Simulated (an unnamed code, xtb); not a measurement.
**CH3F2GaSe: 3 structures ranked**

3 gas-phase structures of CH3F2GaSe, from a drawn sample of its isomers (lower ones may exist). Each was relaxed with GFN2-xTB; where two conformers were screened, the lower at r2SCAN-D4/def2-SVP is listed:

A. `[CH3][Ga]([F])[Se]F`, a singlet
B. `[F][Ga]([F])[CH2][SeH]`, a singlet
C. `C[Se][Ga]([F])[F]`, a singlet

**Question.** Which do you expect lowest at r2SCAN-D4/def2-SVP, and how would the others follow?

**Answer.** Calculated order at r2SCAN-D4/def2-SVP: C (0.000), B (1.258), A (1.881) eV.

Energies above the lowest of each column, in eV; the last columns are at PBE0-D4/def2-SVP geometries and were run for some of them only (a dash: not run or not comparable):

| structure | GFN2-xTB | HF/STO-3G | r2SCAN-D4/def2-SVP | PBE0-D4/def2-SVP | CCSD(T)/def2-SVP + ΔMP2/def2-TZVPP |
| --- | --- | --- | --- | --- | --- |
| C | 0.000 | 0.000 | 0.000 | 0.000 | 0.000 |
| B | 1.573 | 1.872 | 1.258 | 1.017 | 0.996 |
| A | 1.644 | 1.545 | 1.881 | – | – |

Every level run on C puts it lowest or level with the lowest. Flexible structures stand in one conformer each, not always the lowest. Frequencies (GFN2-xTB) were run for B, C alone. ΔMP2 is the change of the MP2 energy from the smaller to the larger basis.

Programs: unnamed code, xtb 6.7.1.

Wall times with 8 atoms in the input: unnamed code (12 runs), 0.46 to 77 s each. They ran on 2 threads of Arm Neoverse V1. The times give a sense of scale. The hosts were shared, so the times are rough. The unnamed code was a development build.
